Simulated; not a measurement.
Final energies of [CdI]+ ([Cd+][I]) in kcal/mol relative to the state "singlet", each level at its own relaxed geometry (unnamed code in def2-TZVP with def2 ECPs; correlated levels with the program's default frozen cores; open shells unrestricted; singlets unrestricted at r2SCANh, unrestricted at CAM-B3LYP, restricted at MP2, restricted at CCSD(T)). These are local relaxations, not a global search.

The multiplicity alone is fixed; the levels may sit in different spatial states of the open shells.

CCSD(T) started from a stationary point reached with r2SCANh/def2-TZVP with def2 ECPs; MP2 started from a stationary point reached with r2SCANh/def2-TZVP with def2 ECPs, and so inherits that basin.

The structure taken as zero, at frozen-core CCSD(T)/def2-TZVP with def2 ECPs:

```xyz
2

Cd    -0.8286    -0.6664    -0.7242
I      0.8286     0.6664     0.7242
```
Charge +1, spin multiplicity 1.

```
state          ends at CCSD(T) as  r2SCANh  CAM-B3LYP   MP2  CCSD(T)
-------  ------------------------  -------  ---------  ----  -------
triplet  bonds of the start (C∞v)     20.6       19.5  25.2      ___
singlet  bonds of the start (C∞v)      0.0        0.0   0.0      0.0
```

### Question
Estimate the withheld CCSD(T) energies.

### Answer

- triplet, CCSD(T): 23.5

Frozen orbitals beyond the core potentials: 4. Spin–orbit coupling is left out, which matters for heavy atoms.
